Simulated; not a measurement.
Ga(OMe2)F3 (C₂H₆F₃GaO), relaxed as a singlet with RKS PBE-D4/def2-SVP, starting from the GFN2-xTB geometry. Force threshold 0.02 eV/Å.

Start:

Cartesian coordinates in Å:
```
Ga -0.2901 0.5475 1.8154
O 0.1741 -0.1549 -0.0691
C 0.9015 0.6412 -0.9946
C -0.5998 -1.1752 -0.6852
H 1.4443 1.3897 -0.4178
H 0.2243 1.1381 -1.6954
H 1.6107 0.0116 -1.5415
H -1.3310 -0.7441 -1.3747
H 0.0605 -1.8622 -1.2223
H -1.1186 -1.7099 0.1097
F -0.6699 -0.9898 2.5122
F -1.6311 1.5823 1.4462
F 1.2251 1.3259 2.1170
```

(1) Estimate the energy that the relaxation releases and the steps that it takes.

(2) Does the start keep its bonding and symmetry?

(3) Predict the relaxed structure.

Results:

(1) 10.8 kJ/mol, in 8 steps; 11 s on 4 threads of Arm Neoverse V2 on a shared host. No frequencies were taken in this run, so the end may be a saddle point.

(2) By distances, no bond broke or formed. The bond that changes most is Ga1–F13, from 1.73 to 1.77 Å (atoms count from 1). Point group Cs at the start, Cs at the end, both within 0.05 Å.

(3) 
```xyz
13

Ga   -0.303    0.545    1.733
O     0.271   -0.233   -0.060
C     0.936    0.658   -0.972
C    -0.603   -1.209   -0.654
H     1.565    1.315   -0.344
H     0.195    1.258   -1.542
H     1.569    0.067   -1.666
H    -1.427   -0.711   -1.207
H    -0.017   -1.857   -1.338
H    -1.006   -1.803    0.187
F    -0.737   -0.980    2.520
F    -1.652    1.570    1.223
F     1.209    1.381    2.118
```
Bond lengths: 3 × F–Ga 1.77 Å; 2 × C–O 1.44 Å; 1 × Ga–O 2.04 Å; 6 × C–H 1.11 Å.
